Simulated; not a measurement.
Reactions of C$_{2}$H$_{6}$GeO, SMILES `[CH3][GeH2][CH]=O`.

Gas-phase electronic energies from the program, PBE0-D4/def2-TZVP geometries. CBS: MP2 limit from def2 TZ/QZ plus the TZ coupled-cluster correction, frozen cores. This one scheme is used for every species. For Ge outer-core shells are correlated without core-valence functions, which leaves a few kJ/mol of doubt a bond. Scalar relativity is left out up to krypton. One conformer a species, not always the lowest.

| reaction | CCSD(T)/CBS(def2) (kJ/mol) |
| --- | --- |
| `[CH3][GeH2][CH]=O` + `[NH2][Ge][F]` → `[NH2][GeH2][CH]=O` + `[CH3][Ge][F]` | 87 |
| `[CH3][GeH2][CH]=O` + `CC(=S)[NH][AlH2]` → `O=[CH][GeH2][AlH2]` + `CNC(C)=S` | ? |
| `[CH3][GeH2][CH]=O` + `CB[SiH2]C` → `C[BH][GeH2][CH3]` + `C[SiH2]C=O` | -17 |
| `[CH3][GeH2][CH]=O` + `[AlH3]` → `O=[CH][GeH2][AlH2]` + CH₄ | -50 |

**Question.** Fill in the missing values. (Best estimate.)

**Answer.** The calculation gave: `[CH3][GeH2][CH]=O` + `CC(=S)[NH][AlH2]` → `O=[CH][GeH2][AlH2]` + `CNC(C)=S`: +122.7 kJ/mol.

Largest T1 diagnostic: 0.017, for `CC(=S)[NH][AlH2]`.

Wall-clock times of runs on species here (4 to 13 atoms): PBE0-D4/def2-TZVP relaxation (12 runs), 0.85 to 78 s each; PBE0-D4/def2-TZVP vibrational analysis (6 runs), 1.7 s to 2.4 min each. They ran on 2 to 4 threads of Arm Neoverse V1 or Arm Neoverse V2 (where recorded). Some hosts were shared, and the program was a development build.
